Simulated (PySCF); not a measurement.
Someone meant to run HF/3-21G (PySCF) on the hydroxymethyl radical CH2OH, doublet, geometry from GFN2-xTB.

The PySCF input:
```python
from pyscf import gto, scf

mol = gto.Mole()
mol.atom = '''
    C     0.685555    0.025060   -0.033260
    O    -0.671254   -0.121865   -0.005443
    H    -1.098199    0.739235   -0.058755
    H     1.128206    0.974578    0.202513
    H     1.226693   -0.889257    0.099351
'''
mol.basis = '3-21g'
mol.charge = 0
mol.spin = 3
mol.verbose = 4
mol.build()

mf = scf.UHF(mol)
mf.kernel()
mf.analyze()
```

What the program printed (banner, timings and long lists left out):

```
PySCF version 2.14.0

[INPUT] verbose = 4
[INPUT] num. atoms = 5
[INPUT] num. electrons = 17
[INPUT] charge = 0
[INPUT] spin (= nelec alpha-beta = 2S) = 3
[INPUT] symmetry False subgroup None
[INPUT] Mole.unit = angstrom
[INPUT] Symbol           X                Y                Z      unit          X                Y                Z       unit  Magmom
[...]
nuclear repulsion = 35.3489630847581
number of shells = 16
number of NR pGTOs = 39
number of NR cGTOs = 24
basis = 3-21g
ecp = {}

******** <class 'pyscf.scf.uhf.UHF'> ********
method = UHF
initial guess = minao
damping factor = 0
level_shift factor = 0
DIIS = <class 'pyscf.scf.diis.CDIIS'>
diis_start_cycle = 1
diis_space = 8
diis_damp = 0
SCF conv_tol = 1e-09
SCF conv_tol_grad = None
SCF max_cycles = 50
direct_scf = True
direct_scf_tol = 1e-13
number electrons alpha = 10  beta = 7
Set gradient conv threshold to 3.16228e-05
init E= -113.787052209578

cycle= 1 E= -113.258503233189  delta_E= 0.529  |g|= 0.377  |ddm|= 3.18

cycle= 2 E= -113.319558420615  delta_E= -0.0611  |g|= 0.377  |ddm|= 0.941

cycle= 3 E= -113.378133716624  delta_E= -0.0586  |g|= 0.0924  |ddm|= 0.569

cycle= 4 E= -113.402176107567  delta_E= -0.024  |g|= 0.0752  |ddm|= 0.372
cycle= 5 E= -113.420116836881  delta_E= -0.0179  |g|= 0.0506  |ddm|= 0.37
cycle= 6 E= -113.431855690158  delta_E= -0.0117  |g|= 0.0238  |ddm|= 0.454
cycle= 7 E= -113.432813649186  delta_E= -0.000958  |g|= 0.0268  |ddm|= 0.118
cycle= 8 E= -113.433609562672  delta_E= -0.000796  |g|= 0.024  |ddm|= 0.029
cycle= 9 E= -113.435715035571  delta_E= -0.00211  |g|= 0.0274  |ddm|= 0.0669
cycle= 10 E= -113.433590336598  delta_E= 0.00212  |g|= 0.0223  |ddm|= 0.076
cycle= 11 E= -113.4243373404  delta_E= 0.00925  |g|= 0.022  |ddm|= 0.288
cycle= 12 E= -113.423900455326  delta_E= 0.000437  |g|= 0.022  |ddm|= 0.0168
cycle= 13 E= -113.42146308413  delta_E= 0.00244  |g|= 0.0256  |ddm|= 0.11
cycle= 14 E= -113.421776261085  delta_E= -0.000313  |g|= 0.0227  |ddm|= 0.0169
cycle= 15 E= -113.421447511592  delta_E= 0.000329  |g|= 0.0147  |ddm|= 0.0456
cycle= 16 E= -113.420377795054  delta_E= 0.00107  |g|= 0.0154  |ddm|= 0.108
cycle= 17 E= -113.420550224229  delta_E= -0.000172  |g|= 0.00364  |ddm|= 0.0562
cycle= 18 E= -113.420548462865  delta_E= 1.76e-06  |g|= 0.00231  |ddm|= 0.0316
cycle= 19 E= -113.420560423916  delta_E= -1.2e-05  |g|= 0.00124  |ddm|= 0.00913
cycle= 20 E= -113.420564684813  delta_E= -4.26e-06  |g|= 0.00075  |ddm|= 0.00503
[...]
Extra cycle  E= -113.420565619178  delta_E= -3.29e-11  |g|= 2.75e-06  |ddm|= 2.94e-05
converged SCF energy = -113.420565619178  <S^2> = 3.7601272  2S+1 = 4.0050604
**** SCF Summaries ****
Total Energy =                        -113.420565619178007
Nuclear Repulsion Energy =              35.348963084758076
One-electron Energy =                 -223.616255689758930
Two-electron Energy =                   74.846726985822826
Two-electron Coulomb Energy =           89.252408268503586
DFT Exchange-Correlation Energy =      -14.405681282680760
**** MO energy ****
                             alpha | beta                alpha | beta
[...]
To work with the spin densities directly, `use mulliken_meta_spin()` only printing them here.

 ** Mulliken spin pop alpha/beta on meta-lowdin orthogonal AOs **
 ** Mulliken Spin Density (per AO)  **
spin_pop of  0 C 1s       -0.00001
spin_pop of  0 C 2s        0.08305
spin_pop of  0 C 3s        0.00049
spin_pop of  0 C 2px       0.07552
spin_pop of  0 C 2py       0.03788
spin_pop of  0 C 2pz       0.87304
spin_pop of  0 C 3px       0.00552
spin_pop of  0 C 3py       0.00051
spin_pop of  0 C 3pz       0.00258
spin_pop of  1 O 1s        0.00000
spin_pop of  1 O 2s        0.19073
spin_pop of  1 O 3s        0.00883
spin_pop of  1 O 2px       0.10370
spin_pop of  1 O 2py       0.77227
spin_pop of  1 O 2pz       0.12983
spin_pop of  1 O 3px       0.00122
spin_pop of  1 O 3py       0.00719
spin_pop of  1 O 3pz       0.00064
spin_pop of  2 H 1s        0.65319
spin_pop of  2 H 2s        0.08832
spin_pop of  3 H 1s        0.00460
spin_pop of  3 H 2s        0.00524
spin_pop of  4 H 1s       -0.04550
spin_pop of  4 H 2s        0.00116
 ** Mulliken Spin Density (per atom)  **
spin density of  0 C =      1.07857
spin density of  1 O =      1.21443
spin density of  2 H =      0.74150
spin density of  3 H =      0.00984
spin density of  4 H =     -0.04435
 ** Mulliken pop alpha/beta on meta-lowdin orthogonal AOs **
 ** Mulliken pop       alpha | beta **
[...]
In total            10.00000 | 7.00000
 ** Mulliken atomic charges   ( Nelec_alpha | Nelec_beta ) **
charge of  0C =     -0.06173  (     3.57015      2.49158 )
charge of  1O =     -0.04433  (     4.62938      3.41495 )
charge of  2H =     -0.18408  (     0.96279      0.22129 )
charge of  3H =      0.15949  (     0.42517      0.41533 )
charge of  4H =      0.13065  (     0.41250      0.45685 )
Dipole moment(X, Y, Z, Debye):  2.88292, -1.73233,  0.63655
```

Question: Diagnose this run.

Answer: The spin was typed as 3, another state of the same parity. The run ends without an error, but with the wrong result: -113.42057 Eh against -113.77264 Eh for the correct input (220.9 kcal/mol). This difference overstates the UHF doublet–quartet gap at this geometry: the SCF settled on a quartet solution that is not the lowest one, as cycle 9 already lay below the converged energy. Signs: electrons (alpha, beta) 10, 7 in place of 9, 8; <S^2> 3.76 in place of 0.76. Mend: spin=1.
```diff
 mol.charge = 0
-mol.spin = 3
+mol.spin = 1
 mol.build()
```
